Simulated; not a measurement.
Relaxation of a periodic cell of 23 atoms, GeB$_{9}$H$_{4}$N$_{9}$ (surface hBN monolayer, adsorbate GeH4), to a largest force component of 0.03 eV/Å in at most 60 steps.

These are results of an electronic-structure code, DFT PBE-D3(BJ), scalar-relativistic, plane waves, PAW, not measurements. Settings: PAW set soft_1, cutoff 420 eV, k mesh 2x2x1, fermi-dirac smearing 0.05 eV, no spin polarisation.

```xyz
23
Lattice="7.5300 0.0000 0.0000 -3.7650 6.5212 0.0000 0.0000 0.0000 13.0000" Properties=species:S:1:pos:R:3
B 0.000 0.000 1.000
N 1.255 0.725 1.000
B -1.255 2.174 1.000
N 0.000 2.898 1.000
B -2.510 4.347 1.000
N -1.255 5.072 1.000
B 2.510 0.000 1.000
N 3.765 0.725 1.000
B 1.255 2.174 1.000
N 2.510 2.898 1.000
B 0.000 4.347 1.000
N 1.255 5.072 1.000
B 5.020 0.000 1.000
N 6.275 0.725 1.000
B 3.765 2.174 1.000
N 5.020 2.898 1.000
B 2.510 4.347 1.000
N 3.765 5.072 1.000
Ge 5.020 2.415 2.880
H 4.436 1.096 2.371
H 6.453 2.569 2.371
H 4.170 3.579 2.371
H 5.020 2.415 4.410
```

Problem. Where does it end, and by what steps?

Solution. It converged. The force dipped under the threshold on the way, but the program's further checks kept it going. Limits of this set-up: slab without dipole correction. After 14 steps the energy has fallen by 7.375 eV; H22 moved furthest, 1.36 Å. The start is strongly strained (largest force component 8 eV/Å), so its close contacts needn't be bonds. Parted: B3–Ge19 (2.27 → 3.80 Å), B15–Ge19 (2.27 → 3.81 Å), N16–Ge19 (1.94 → 3.53 Å).

```csv
step,energy less start (eV),largest force component (eV/Å),accepted
0,0.0000,8.497,yes
1,-3.0086,4.651,yes
2,-5.1680,2.001,yes
3,-6.1598,1.361,yes
4,-6.7719,0.990,yes
5,-7.1515,0.504,yes
6,-7.3120,0.133,yes
7,-7.3646,0.047,yes
8,-7.3723,0.045,yes
9,-7.3729,0.080,yes
10,-7.3740,0.004,yes
11,-7.3740,0.004,yes
12,-7.3743,0.010,yes
13,-7.3746,0.011,yes
14,-7.3749,0.016,yes
```

```xyz
23
Lattice="7.5300 0.0000 0.0000 -3.7650 6.5212 0.0000 0.0000 0.0000 13.0000" Properties=species:S:1:pos:R:3
B -0.006 -0.097 0.646
N 1.249 0.627 0.646
B -1.260 2.076 0.639
N -0.005 2.801 0.639
B -2.516 4.251 0.640
N -1.261 4.974 0.645
B 2.504 -0.098 0.645
N 3.759 0.627 0.640
B 1.249 2.076 0.645
N 2.505 2.801 0.645
B -0.006 4.250 0.645
N 1.249 4.975 0.648
B 5.014 -0.097 0.645
N 6.269 0.627 0.644
B 3.759 2.076 0.639
N 5.014 2.801 0.636
B 2.504 4.250 0.646
N 3.759 4.975 0.642
Ge 5.040 2.766 4.165
H 4.454 1.456 3.618
H 6.483 2.928 3.666
H 4.193 3.950 3.677
H 5.030 2.728 5.702
```

Time of the run: 120 s on 1 thread of Arm Neoverse V2, on a shared host, peak memory 0.73 GiB.
